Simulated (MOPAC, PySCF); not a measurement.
[Zn(N(CH3)2)(Br)], neutral singlet in the gas phase. 

Cartesian coordinates (Å):
```xyz
11

Zn     0.1356     0.0776    -0.1277
N     -1.2527    -0.0166    -1.3032
C     -1.0438     0.1862    -2.7268
C     -2.6159     0.2508    -0.8774
H     -1.7159    -0.4733    -3.3196
H     -1.2429     1.2316    -3.0615
H     -0.0062    -0.0637    -3.0126
H     -2.9421     1.3016    -1.0618
H     -3.3321    -0.4064    -1.4190
H     -2.7391     0.0479     0.2017
Br     1.8495    -0.0061     1.3169
```
Charge 0, spin multiplicity 1.

All levels are single points at this geometry (TPSS-D3(BJ)/def2-SVP); Pople sets use spherical d functions. Orbital energies aren't observables, and empty levels follow the basis.

| level | HOMO (eV) | LUMO (eV) | gap (eV) | dipole (D) | vertical IE, Delta-SCF (eV) |
|---|---|---|---|---|---|
| TPSSh-D3(BJ)/def2-TZVP in PySCF | -5.45 | -1.36 | 4.09 | 2.00 | – |
| B3LYP/6-311+G** (LANL2DZ on Br, Zn) in PySCF | -5.87 | -1.53 | 4.35 | 2.24 | – |
| PBE/6-31G* (LANL2DZ on Zn) in PySCF | -4.60 | -1.89 | 2.71 | 2.43 | 7.72 |
| HF/6-31G* (LANL2DZ on Zn) in PySCF | -9.10 | 1.86 | 10.96 | 2.41 | – |
| HF/STO-3G in PySCF | -4.85 | 5.30 | 10.15 | 2.66 | – |
| PM6 in MOPAC | -8.05 | -0.60 | 7.45 | 1.79 | – |
